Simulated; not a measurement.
`c1ccsc1` and `OB(O)c1ccsc1` differ in one atom or group.

PBE0-D4/def2-TZVP geometries, multiplicity 1. Each molecule was computed in one conformer, which needn't be the lowest.

| property | `c1ccsc1` |
| --- | --- |
| LUMO energy (PBE/def2-TZVPP) / eV | -1.24 |
| size of the dipole moment (B3LYP/def2-TZVPP) / D | 0.44 |
| HOMO–LUMO gap (PBE0/def2-TZVPP) / eV | 6.53 |
| size of the dipole moment (ωB97M-V/def2-TZVPP) / D | 0.42 |
| HOMO energy (ωB97M-V/def2-TZVPP) / eV | -9.02 |
| HOMO energy (B3LYP/def2-TZVPP) / eV | -6.66 |

Question: What does the change do to each property? (Estimate.)

Answer: the program gave:
```json
{"property": "LUMO energy (PBE/def2-TZVPP) / eV", "`OB(O)c1ccsc1`": "-1.56", "shift": "-0.32"}
{"property": "size of the dipole moment (B3LYP/def2-TZVPP) / D", "`OB(O)c1ccsc1`": "1.39", "shift": "0.95"}
{"property": "HOMO–LUMO gap (PBE0/def2-TZVPP) / eV", "`OB(O)c1ccsc1`": "6.27", "shift": "-0.26"}
{"property": "size of the dipole moment (ωB97M-V/def2-TZVPP) / D", "`OB(O)c1ccsc1`": "1.38", "shift": "0.96"}
{"property": "HOMO energy (ωB97M-V/def2-TZVPP) / eV", "`OB(O)c1ccsc1`": "-9.10", "shift": "-0.08"}
{"property": "HOMO energy (B3LYP/def2-TZVPP) / eV", "`OB(O)c1ccsc1`": "-6.75", "shift": "-0.09"}
```

With PBE0 the HOMO falls by 0.10 eV and the LUMO falls by 0.35 eV, so the gap narrows by about 0.25 eV. PBE moves the HOMO by -0.09 eV and ωB97M-V by -0.08 eV. Dipoles are sizes alone; their direction can turn.

B3LYP here is the variant with VWN-RPA as its local correlation; programs differ in this.

Positive LUMOs are unbound, so they and the gaps depend on the basis.

Wall times of runs on species here (9 to 13 atoms): PBE0-D4/def2-TZVPP single point (2 runs), 2.7 to 3.7 s each on 2 to 4 threads, plus one NVIDIA H100 GPU for one of the runs; B97M-V/def2-TZVPP single point, 6 s on 4 threads; PBE0-D4/def2-TZVP relaxation (2 runs), 18 to 23 s each on 2 to 4 threads, plus one NVIDIA H100 GPU for one of the runs; PBE0-D4/def2-TZVP vibrational analysis, 1.9 min on 4 threads. They ran on AMD EPYC 7R13 or AMD EPYC 7R43. The hosts and some GPUs were shared with other jobs. The program was a development build.
